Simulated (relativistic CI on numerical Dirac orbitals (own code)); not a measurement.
# Bk2+: 5f valence photoemission

Computed with this model: Dirac-Coulomb-Breit CI, KLI orbitals optimised for each configuration, QED by a radiative potential, valence Slater integrals scaled by 0.7, multiplet model of photoemission in the sudden approximation; configurations [Rn] 5f9 → [Rn] 5f8; 300 K; Lorentzian 0.2 eV and Gaussian 0.3 eV FWHM. Energies are those of the free ion, without screening or charge transfer. The energies are binding energies and can lie tens of eV above those of solids. S is read from ⟨S²⟩ = S(S + 1).

free ion: ground-state S = 2.17, centroid 21.52 eV. Peaks (eV, height): 19.7 (92), 20.2 (49), 21.9 (100), 23.1 (45), 25.1 (6).

Strongest unbroadened transitions for free ion:

| Energy (eV) | Relative strength |
| --- | --- |
| 19.68 | 100.0 |
| 20.12 | 27.2 |
| 20.32 | 28.8 |
| 21.26 | 28.3 |
| 21.78 | 67.6 |
| 21.87 | 22.6 |
| 22.10 | 27.0 |
| 22.16 | 42.6 |
| 22.23 | 6.5 |
| 22.45 | 7.9 |
| 22.59 | 11.6 |
| 22.92 | 9.2 |
| 23.08 | 12.0 |
| 23.14 | 17.0 |
| 23.17 | 10.7 |
| 23.62 | 6.1 |
| 23.89 | 7.1 |
| 25.13 | 6.1 |
